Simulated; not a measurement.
Ag(PMe2H)H (C₂H₈AgP), 12 atoms. Hardware: 4 threads of Intel Xeon on a shared host.

In the def2 sets Ag takes a core potential; there is no spin–orbit coupling. Correlated methods freeze 7 core orbitals; core or outer-core shells of Ag are correlated, in sets that lack core-valence functions.

**Question.** How many basis functions does each of these runs have, and roughly what does it cost? RPA@PBE/def2-TZVP, charge 0 singlet, energy, from earlier orbitals; PBE-D4/def2-TZVP, charge 1 doublet at the geometry of the charge 0 singlet, energy, from earlier orbitals; CCSD(T)/def2-TZVP, charge 0 singlet, energy, from earlier orbitals; PBE-D4/def2-TZVPD, charge -1 doublet at the geometry of the charge 0 singlet, energy, from earlier orbitals; PBE0-D4/def2-SVP, charge 0 singlet, energy with a search over starts; r2SCAN-D4/def2-TZVPD, charge -1 doublet at the geometry of the charge 0 singlet, energy, from earlier orbitals; PBE0-D4/def2-TZVP, charge 0 triplet at the geometry of the charge 0 singlet, energy; B97M-V/def2-TZVP, charge 0 singlet, energy, from earlier orbitals; PBE0-D4/def2-SVP, charge 1 doublet at the geometry of the charge 0 singlet, energy with a search over starts; PBE0-D4/def2-TZVP, charge 1 doublet at the geometry of the charge 0 singlet, energy, from earlier orbitals; revPBE-D4/def2-TZVP, charge 0 singlet, energy, from earlier orbitals; PBE0-D4/def2-SVP, charge 0 singlet, relaxation, 5 steps.

**Answer.** Other jobs shared the machine, so times can vary by a factor of up to 3. A dash marks memory too small to be measured apart from the calling script's.

```tsv
run	functions	fitting or Cholesky vectors	wall time	peak host memory (GiB)
PBE0-D4/def2-SVP, charge 0 singlet, energy with a search over starts	117	1334	4.7 s	–
revPBE-D4/def2-TZVP, charge 0 singlet, energy, from earlier orbitals	187	1335	4.8 s	–
PBE-D4/def2-TZVP, charge 1 doublet at the geometry of the charge 0 singlet, energy, from earlier orbitals	187	1335	8.5 s	–
PBE0-D4/def2-SVP, charge 1 doublet at the geometry of the charge 0 singlet, energy with a search over starts	117	1196	9.5 s	–
RPA@PBE/def2-TZVP, charge 0 singlet, energy, from earlier orbitals	187	1394	12 s	–
PBE0-D4/def2-TZVP, charge 1 doublet at the geometry of the charge 0 singlet, energy, from earlier orbitals	187	1380	14 s	0.62
B97M-V/def2-TZVP, charge 0 singlet, energy, from earlier orbitals	187	1335	16 s	–
PBE-D4/def2-TZVPD, charge -1 doublet at the geometry of the charge 0 singlet, energy, from earlier orbitals	229	1384	25 s	–
PBE0-D4/def2-SVP, charge 0 singlet, relaxation, 5 steps	117	1316	29 s	–
PBE0-D4/def2-TZVP, charge 0 triplet at the geometry of the charge 0 singlet, energy	187	1380	40 s	0.89
r2SCAN-D4/def2-TZVPD, charge -1 doublet at the geometry of the charge 0 singlet, energy, from earlier orbitals	229	1384	55 s	0.81
CCSD(T)/def2-TZVP, charge 0 singlet, energy, from earlier orbitals	187	1394	2.2 min	2.6
```
